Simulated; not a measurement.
All-electron atom: Cf73+ in [Ar] 3d7.

All-electron calculation, scalar-relativistic Kohn-Sham, r2SCAN, spin-polarised, spherical densities, finite nucleus; open shells are filled with parallel spins first (spin-orbit coupling, left out, can overturn this in heavy ions); meta-GGA in the generalised Kohn-Sham scheme; Fermi nuclear charge, rms radius 5.84 fm (estimated from 0.836 A^(1/3) + 0.57 fm). Program: a radial shooting solver on a logarithmic mesh with Libxc functionals.

Energy parts (Ry):
part                        energy
total                  -54564.0650
kinetic                 67964.9793
electron-nucleus      -128570.4440
Hartree                  6679.8065
exchange-correlation     -638.4068

Orbitals (lengths in bohr, moments of r in powers of bohr):
| orbital | occ. | eigenvalue (Ry) | <r> |
|---|---|---|---|
| 1s up | 1 | -10375.05 | 0.01239 |
| 1s down | 1 | -10375.05 | 0.01239 |
| 2s up | 1 | -2310.966 | 0.05180 |
| 2s down | 1 | -2309.183 | 0.05177 |
| 2p up | 3 | -1949.998 | 0.04911 |
| 2p down | 3 | -1948.438 | 0.04907 |
| 3s up | 1 | -860.6371 | 0.1303 |
| 3s down | 1 | -858.5035 | 0.1305 |
| 3p up | 3 | -759.1481 | 0.1343 |
| 3p down | 3 | -757.0881 | 0.1345 |
| 3d up | 5 | -686.5670 | 0.1214 |
| 3d down | 2 | -683.8852 | 0.1216 |

The highest occupied level is 3d down at -9304.7 eV. Spin moment in Bohr magnetons: 3. The electron density at the nucleus is 1.139e+07 e/bohr^3 (large components only). The density falls to 0.001 e/bohr^3 at r = 0.46 bohr. For comparison, the ionisation energy in NIST's Atomic Spectra Database is 9290 eV (theoretical). In exact Kohn-Sham theory the highest level is minus the ionisation energy, but local and semilocal functionals leave it too shallow, through self-interaction and a potential that decays too fast; potentials with the right tail come closer.

Run time: the run behind this took 0.13 s on one thread (processor not recorded).
